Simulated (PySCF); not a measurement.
Rows and methods have been separated. Pair them.

Species: C2H7FOSi2.
Z-matrix (Å and degrees, PBE0-D3(BJ)/def2-SVP geometry), rows numbered from 1:
```
F 
C   1  1.3325
C   2  1.3297  1  121.79
Si  3  1.8675  2  123.74  1     0.29
O   4  1.6600  3  108.37  2   164.25
Si  5  1.6556  4  145.52  3   -75.74
H   2  1.0956  1  111.66  3  -179.94
H   3  1.0948  2  116.11  1  -179.19
H   4  1.4900  3  110.96  2   -77.90
H   4  1.4933  3  110.25  2    43.54
H   6  1.4922  5  109.20  4   121.70
H   6  1.4915  5  109.65  4  -118.70
H   6  1.4959  5  110.54  4     1.70
```

The closed-shell ground state was solved 5 times with PySCF (density fitting, gas phase), always with PBE0, in these basis sets: 6-311+G(2d,p), 6-31G*, STO-3G, pcSseg-0 and pcSseg-1.

| row | total energy (Eh) | HOMO (eV) | LUMO (eV) | dipole (D) |
| --- | --- | --- | --- | --- |
| P | -833.9504 | -7.53 | -0.12 | 1.60 |
| Q | -834.1011 | -7.85 | -0.65 | 1.52 |
| R | -823.8399 | -3.94 | 3.74 | 0.58 |
| S | -833.9556 | -7.83 | -0.50 | 1.59 |
| T | -832.7113 | -7.89 | -0.39 | 1.82 |

Problem. Which basis belongs to which row?

Solution. P = 6-31G*, Q = 6-311+G(2d,p), R = STO-3G, S = pcSseg-1, T = pcSseg-0. From the lowest total energy up: 6-311+G(2d,p) (220 functions) 0 eV; pcSseg-1 (151 functions) +3.96 eV; 6-31G* (106 functions) +4.10 eV; pcSseg-0 (76 functions) +37.82 eV; STO-3G (45 functions) +279.22 eV.

One conformer stands for the species.

Wall times with 13 atoms in the input: PBE0/STO-3G NMR shielding, 4.2 s; PBE0/pcSseg-0 NMR shielding, 5.8 s; TDDFT PBE0/6-31G*, 7.3 s; PBE0/pcSseg-1 NMR shielding, 14 s; PBE0/6-311+G(2d,p) NMR shielding, 23 s. They ran on one thread of Arm Neoverse V1 or Intel Xeon 6975P-C. Each time covers all that its run computed. The hosts were shared with other jobs, which can slow a run.
